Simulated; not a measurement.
The zinc ion Zn2+, 28 electrons, occupied as [Ar] 3d9.5 4p0.5 (fractional occupations, a model configuration). Calculated with a radial shooting solver on a logarithmic mesh with Libxc functionals: scalar-relativistic Kohn-Sham, BLYP, spin-unpolarised, spherical densities, point nucleus.

Radial electron density D(r) = 4 pi r^2 rho(r):

```
   r/bohr * D(r) (the largest magnitude, 41.7, reaches the edge; | marks zero)
 0.002526 | *
 0.002894 | *
 0.003316 |  *
 0.003799 |   *
 0.004352 |    *
 0.004987 |     *
 0.005713 |       *
 0.006545 |         *
 0.007499 |           *
 0.008591 |              *
 0.009843 |                 *
  0.01128 |                    *
  0.01292 |                        *
  0.01468 |                            *
  0.01682 |                                *
  0.01927 |                                    *
  0.02208 |                                        *
   0.0253 |                                            *
  0.02898 |                                              *
  0.03321 |                                               *
  0.03804 |                                               *
  0.04359 |                                              *
  0.04994 |                                           *
  0.05721 |                                         *
  0.06555 |                                      *
  0.07509 |                                      *
  0.08603 |                                       *
  0.09857 |                                          *
   0.1129 |                                              *
   0.1294 |                                                   *
   0.1482 |                                                      *
   0.1698 |                                                      *
   0.1946 |                                                  *
   0.2229 |                                            *
   0.2554 |                                    *
   0.2926 |                             *
   0.3352 |                         *
    0.384 |                         *
     0.44 |                           *
   0.5041 |                              *
   0.5775 |                               *
   0.6617 |                              *
    0.758 |                         *
   0.8685 |                   *
    0.995 |              *
    1.131 |         *
    1.296 |     *
    1.484 |   *
    1.701 | *
    1.948 |*
    2.232 |*
    2.557 |*
     2.93 *
    3.357 *
    3.846 *
    4.406 *
    5.048 *
    5.783 *
    6.626 *
    7.591 *
```

D(r) has 3 maxima, at r = 0.0351, 0.159, 0.568 bohr, and minima at 0.0751, 0.360 bohr, inside which lie 2.09, 10.93 electrons.

Timing: the calculation behind this took 0.09 s on one thread (processor not recorded).
